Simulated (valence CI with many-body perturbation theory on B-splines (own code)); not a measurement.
## Pa LII: calculated level list

Calculated by configuration interaction combined with many-body perturbation theory (CI+MBPT): four valence electrons over a frozen Dirac-Fock core [Kr], a basis of 9 s, 9 p, 10 d, 8 f, 5 g, 3 h, 1 i functions for each j, with the one-electron correlation potential Σ1, the two-electron term Σ2, the three-electron term Σ3, Breit, model QED; selected CI, second order for the rest (own B-spline code, finite nucleus).

No measured spectrum was set against this ion. As an estimate, large intervals hold to a few tenths of a per cent, small ones and those within an open d or f shell to about a per cent. The list stops below the first excitations out of the core. Only levels of the ground parity were solved; by the run's estimate the other parity begins above the list, which can be wrong where configurations are misplaced.

Levels 1 to 30 of 30, with energies above the lowest level, (4d3/2^4) J=0. "Leading %" is the weight of the configuration and term that name the level; weights of strongly mixed levels are sums over their largest components and can fall short. In the jj column 3d3/2^4 stands for four electrons in 3d with j = 3/2. Lifetimes count E1, E2, E3, M1 and M2 decay at the calculated energies, and are blank where another channel may lead or the interval is too uncertain; long ones can be off by a factor of two.

```csv
No.,Configuration,Term,J,E (cm⁻¹),Leading %,Lifetime,Leading jj,Second component
1,4d4,3P,0,0,61,,4d3/2^4 (99 %),24 % 4d4 5D
2,4d4,5D,1,403690,54,644 ns,4d3/2^3 4d5/2 (99 %),45 % 4d4 3P
3,4d4,3F,4,457450,27,,4d3/2^3 4d5/2 (99 %),26 % 4d4 1G
4,4d4,5D,2,470480,26,191 μs,4d3/2^3 4d5/2 (98 %),20 % 4d4 1D
5,4d4,3F,3,483070,31,,4d3/2^3 4d5/2 (98 %),20 % 4d4 3G
6,4d4,5D,2,843690,59,386 ns,4d3/2^2 4d5/2^2 (98 %),14 % 4d4 3P
7,4d4,5D,0,844830,67,288 ns,4d3/2^2 4d5/2^2 (99 %),24 % 4d4 1S
8,4d4,3H,4,860070,40,639 ns,4d3/2^2 4d5/2^2 (99 %),32 % 4d4 5D
9,4d4,5D,3,865610,48,646 ns,4d3/2^2 4d5/2^2 (98 %),28 % 4d4 3G
10,4d4,3H,5,883930,66,1.32 μs,4d3/2^2 4d5/2^2 (100 %),34 % 4d4 3G
11,4d4,1I,6,899290,56,,4d3/2^2 4d5/2^2 (100 %),44 % 4d4 3H
12,4d4,3D,1,903670,45,704 ns,4d3/2^2 4d5/2^2 (98 %),38 % 4d4 3P
13,4d4,3F,3,915040,45,1.02 μs,4d3/2^2 4d5/2^2 (99 %),22 % 4d4 3G
14,4d4,3G,4,921360,51,3.26 μs,4d3/2^2 4d5/2^2 (99 %),41 % 4d4 1G
15,4d4,3F,2,927040,34,2.14 μs,4d3/2^2 4d5/2^2 (99 %),29 % 4d4 3P
16,4d4,3F,2,979610,54,603 ns,4d3/2^2 4d5/2^2 (99 %),28 % 4d4 3P
17,4d4,3F,4,1000100,64,2.22 μs,4d3/2^2 4d5/2^2 (99 %),30 % 4d4 1G
18,4d4,1D,2,1054100,50,11.2 μs,4d3/2^2 4d5/2^2 (98 %),24 % 4d4 3P
19,4d4,1S,0,1125800,54,2.37 μs,4d3/2^2 4d5/2^2 (95 %),45 % 4d4 3P
20,4d4,5D,4,1301400,42,321 ns,4d3/2 4d5/2^3 (98 %),24 % 4d4 3H
21,4d4,3F,3,1305300,40,289 ns,4d3/2 4d5/2^3 (99 %),36 % 4d4 5D
22,4d4,3D,1,1326400,44,238 ns,4d3/2 4d5/2^3 (99 %),30 % 4d4 3P
23,4d4,3G,5,1335600,66,575 ns,4d3/2 4d5/2^3 (100 %),34 % 4d4 3H
24,4d4,3H,6,1339700,56,696 ns,4d3/2 4d5/2^3 (100 %),44 % 4d4 1I
25,4d4,3F,2,1367000,45,376 ns,4d3/2 4d5/2^3 (98 %),36 % 4d4 3P
26,4d4,3D,3,1375700,37,497 ns,4d3/2 4d5/2^3 (99 %),29 % 4d4 1F
27,4d4,1S,0,1404000,67,637 ns,4d3/2 4d5/2^3 (94 %),27 % 4d4 3P
28,4d4,3P,1,1434900,86,419 ns,4d3/2 4d5/2^3 (99 %),11 % 4d4 3D
29,4d4,3F,3,1436800,62,578 ns,4d3/2 4d5/2^3 (100 %),34 % 4d4 1F
30,4d4,1G,4,1440600,61,554 ns,4d3/2 4d5/2^3 (99 %),25 % 4d4 3F
```

The ionisation energy to 4d3 2D_3/2 of the next ion comes out as 2969.4 eV (NIST: 2968 ± 4 eV (theoretical)). All 30 levels together are meant to be complete up to 1451300 cm⁻¹.

Time and hardware: the run behind this needed 3.3 min of wall time on one thread of Intel Xeon Platinum 8259CL (Skylake/Cascade Lake). The host was shared with other jobs.
